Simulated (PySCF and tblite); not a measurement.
Results of a calculation; reference values are marked as such.
System: C5H5F2N2 (charge -1), numbered as in [CH3:1][c:2]1[n-:3][n:4][cH:5][c:6]1[CH:7]([F:8])[F:9].

For the rotation about the C6–C7 bond (torsion C2–C6–C7–F8 from -121° to 59°, rising): electronic barrier 1.72 kcal/mol, zero-point change -0.07 kcal/mol, thermal and entropy terms at 350 K a further 0.88 kcal/mol (symmetry numbers apart). The minimum is Cs, the saddle C1. The path came from a restrained scan, a climbing-image band and a saddle search at GFN2-xTB; energies are CAM-B3LYP/pcSseg-1 + D3(BJ)//GFN2-xTB, thermal terms GFN2-xTB. Rate constants are transition-state-theory values, counting equivalent paths, without tunnelling. (PySCF 2.14 with density fitting, tblite 0.8.)

How many equivalent paths lead out of the minimum?

2: the symmetry number of the minimum is 1, that of the saddle displaced along its mode 1, and the displaced saddle is chiral while the minimum is not, which doubles the count.

Work out the rate at 350 K.

ΔG‡ = 2.53 kcal/mol; k_B T/h = 7.3×10¹² s⁻¹; exp(−ΔG‡/RT) = 0.026; times 2 gives k = 3.8×10¹¹ s⁻¹. Wigner's tunnelling factor for the 42i cm⁻¹ mode would be 1.00.

The barrier is low, and the GFN2-xTB saddle may lie off the DFT one, so take it as rough. The ion is treated without a counter-ion.

The calculation behind this (14 atoms in its input) took 78 s of wall time on one thread of Arm Neoverse V2, with a peak memory of 0.9 GiB. The host was shared with other jobs.
